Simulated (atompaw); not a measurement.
# fluorine: PAW (atompaw) pseudisation with PBE, scalar-relativistic reference atom.

atompaw 4.2.0.5 input, output lines left out:

```
F 9
GGA-PBE scalarrelativistic loggrid 1500 logderivrange -7 5 301
2 2 0 0 0 0
2 1 3
0 0 0
c
v
v
1
0.95 0.90 0.70 0.80
y
-3.1
n
y
-3.1
n
bloechl besselshape
bessel
```

Problem. Is a potential produced?

Solution. No. atompaw 4.2.0.5 stopped with "atompaw: terminating projector 1000": the iteration for the Blöchl projector did not settle.

The atompaw run behind this lasted 0.45 s of wall time on one thread (processor not recorded).
